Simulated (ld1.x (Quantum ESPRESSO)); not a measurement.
Building the TM potential for molybdenum (PBE, scalar-relativistic).

- Element: molybdenum
- Generator: ld1.x (Quantum ESPRESSO) 7.5
- Type: norm-conserving Troullier–Martins (Kleinman–Bylander form)
- Functional: PBE
- Relativity: scalar-relativistic
- Frozen core: [Ar] 3d10
- Valence charge: 14
- Reference configuration: 4s2 4p6 4d5 5s1 5p0
- Partial waves: 4s (bound): rc 1.80 bohr; 4p (bound): rc 1.30 bohr; 4d (bound): rc 2.20 bohr
- Local potential: the d channel
- Core correction: a·sin(br)/r model core inside 0.80 bohr

Occupied shells without a wave of their own: 5s. They enter only through the test configuration that unscreens the potential, and ld1.x also counts them in the model core charge.

(1) Estimate the cutoffs (Ry, on a coarse ladder) from which the occupation-weighted sum of valence levels, in a spherical-Bessel basis at the reference potential, stays within 10 and 1 mRy of its value at 400 Ry.

(2) What does a ghost test show?

(3) Which valence shell sets the plane-wave cutoff?

(4) Tests: 4s2 4p6 4d5 5s0 5p0; 4s2 4p6 4d4 5s0 5p0; 4s2 4p6 4d3 5s0 5p0; 4s1 4p6 4d5 5s1 5p0; 4s2 4p5 4d5 5s1 5p0; 4s2 4p6 4d4 5s2 5p0; 4s2 4p6 4d6 5s0 5p0. Which has the largest error in its energy relative to the reference configuration, and how large is it?

## Answers

(1) 70 Ry and 120 Ry.

(2) No extra level below or beside the all-electron valence levels (s, p, d, f tested).

(3) 4p: its level needs 100 Ry to come within 1 mRy, against 50 Ry for 4s.

(4) 4s2 4p6 4d3 5s0 5p0, with -1564 meV (all-electron minus pseudo) on +49.10 eV.

ld1.x takes every shell without a wave as core, so the model core holds the 5s electrons as well and exchange and correlation see them twice. This cancels in the reference configuration, but the file is broken for other ones, and its errors say nothing about a proper core correction.

Cost: the run behind this took 2 s of wall time on one thread (processor not recorded).
